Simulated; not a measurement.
The numbers below are computed, except where a source is named.
Species: Th+. Configuration: [Rn] 6d1 7s2.

Level of theory: Dirac Kohn-Sham, PBE, spin-unpolarised, spherical densities, finite nucleus; open shells fill j = l - 1/2 first; Fermi nuclear charge, rms radius 5.7848 fm (a radial shooting solver on a logarithmic mesh with Libxc functionals).

Energy parts (eV):
part                       energy
total                  -721697.75
kinetic                 872721.31
electron-nucleus      -1851435.96
Hartree                 269509.13
exchange-correlation    -12492.24

Orbitals (lengths in bohr, moments of r in powers of bohr; r(max) is where P^2 peaks):
\begin{tabular}{lrrrrrr}
orbital & occ. & eigenvalue (eV) & <r> & <r^2> & <r^4> & r(max) \\ \hline
1s1/2 & 2 & -109671.6 & 0.01411 & 0.0002787 & 2.205e-07 & 0.008453 \\
2s1/2 & 2 & -20322.55 & 0.05847 & 0.004121 & 0.00003025 & 0.05021 \\
2p1/2 & 2 & -19600.54 & 0.04746 & 0.002849 & 0.00001738 & 0.03602 \\
2p3/2 & 4 & -16168.00 & 0.05741 & 0.004017 & 0.00003171 & 0.04469 \\
3s1/2 & 2 & -5098.023 & 0.1521 & 0.02664 & 0.001078 & 0.1416 \\
3p1/2 & 2 & -4765.958 & 0.1430 & 0.02397 & 0.0009164 & 0.1312 \\
3p3/2 & 4 & -3979.823 & 0.1610 & 0.03013 & 0.001421 & 0.1484 \\
3d3/2 & 4 & -3442.948 & 0.1390 & 0.02268 & 0.0009056 & 0.1144 \\
3d5/2 & 6 & -3281.590 & 0.1443 & 0.02432 & 0.001028 & 0.1190 \\
4s1/2 & 2 & -1286.902 & 0.3316 & 0.1243 & 0.02218 & 0.3156 \\
4p1/2 & 2 & -1137.554 & 0.3303 & 0.1243 & 0.02270 & 0.3117 \\
4p3/2 & 4 & -934.9601 & 0.3663 & 0.1525 & 0.03397 & 0.3455 \\
4d3/2 & 4 & -694.0378 & 0.3643 & 0.1530 & 0.03627 & 0.3337 \\
4d5/2 & 6 & -656.5547 & 0.3752 & 0.1621 & 0.04061 & 0.3436 \\
4f5/2 & 6 & -340.5872 & 0.3676 & 0.1589 & 0.04569 & 0.2942 \\
4f7/2 & 8 & -331.0316 & 0.3731 & 0.1635 & 0.04831 & 0.2985 \\
5s1/2 & 2 & -288.9124 & 0.6984 & 0.5453 & 0.4178 & 0.6612 \\
5p1/2 & 2 & -231.9499 & 0.7288 & 0.5965 & 0.5091 & 0.6821 \\
5p3/2 & 4 & -185.5501 & 0.8077 & 0.7322 & 0.7679 & 0.7538 \\
5d3/2 & 4 & -101.8611 & 0.9135 & 0.9478 & 1.362 & 0.8215 \\
5d5/2 & 6 & -95.0275 & 0.9418 & 1.008 & 1.541 & 0.8454 \\
6s1/2 & 2 & -52.8574 & 1.535 & 2.629 & 9.855 & 1.415 \\
6p1/2 & 2 & -36.3643 & 1.712 & 3.285 & 15.84 & 1.545 \\
6p3/2 & 4 & -28.4283 & 1.928 & 4.174 & 25.75 & 1.728 \\
6d3/2 & 1 & -9.8127 & 2.797 & 8.997 & 133.6 & 2.305 \\
6d5/2 & 0 & -9.1845 & 2.913 & 9.756 & 157.1 & 2.397 \\
7s1/2 & 2 & -10.0296 & 3.729 & 15.51 & 347.7 & 3.362 \\
\end{tabular}

The highest occupied level is 6d3/2 at -9.813 eV. The electron density at the nucleus is 5.217e+06 e/bohr^3. The density falls to 0.001 e/bohr^3 at r = 5.09 bohr. Summed over all electrons, <r^2> = 89.03 bohr^2, which gives a Langevin (diamagnetic) susceptibility term of -70.5 x 10^-6 cm^3/mol.

Timing: the calculation behind this took 0.21 s on one thread (processor not recorded).
